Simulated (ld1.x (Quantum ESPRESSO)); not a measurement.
Configuration tests for francium (PAW)

```json
{
 "Element": "francium (Fr)",
 "Generator": "ld1.x (Quantum ESPRESSO) 7.5",
 "Type": "PAW",
 "Functional": "LDA (PZ)",
 "Relativity": "scalar-relativistic",
 "Frozen core": "[Xe] 4f14 5d10",
 "Valence charge": "9",
 "Reference configuration": "6s2 6p6 6d0 7s1 7p0",
 "Partial waves": "6s (bound): rcut 3.05, rcutus 3.40 bohr; 7s (bound): rcut 3.05, rcutus 3.40 bohr; 6p (bound): rcut 3.55, rcutus 4.75 bohr; 7p (bound, empty): rcut 3.55, rcutus 4.75 bohr; 6d (bound, empty): rcut 4.25, rcutus 4.70 bohr; 6d channel at 2.5 Ry: rcut 4.25, rcutus 4.70 bohr",
 "Local potential": "all-electron potential smoothed inside 2.55 bohr (lloc = -1)",
 "Core correction": "Bessel-smoothed model core, default radius (core density twice the valence density)",
 "Augmentation charge": "PSQ, inside the norm-conserving radii"
}
```

Energies are relative to the spin-unpolarised reference configuration 6s2 6p6 6d0 7s1 7p0; without spin polarisation the order of configurations can differ from experiment. Not all tests gave a result: test run stopped at test 5 of 9 (negative rho).

Its overlap operator is not positive definite in a basis up to 400 Ry (lowest eigenvalue p -0.88), so the file is unfit for use: the generalised eigenproblem breaks down once the basis is large enough, and its test numbers describe a broken file.

```
  valence configuration  charge  ΔE all-electron (eV)  error AE − PS (meV)
    6s2 6p6 6d0 7s0 7p0      +1                 4.193                  -31
  6s2 6p6 6d0 7s0.5 7p0    +0.5                 1.627                 -4.2
    6s2 6p6 6d0 7s0 7p1       0                 1.731                 +3.3
6s2 6p6 6d0.5 7s0.5 7p0       0                 1.001                 -0.5
```

The ghost test of this file was not conclusive.

Timing: the run behind this took 4.8 s (wall time) on one thread (processor not recorded).
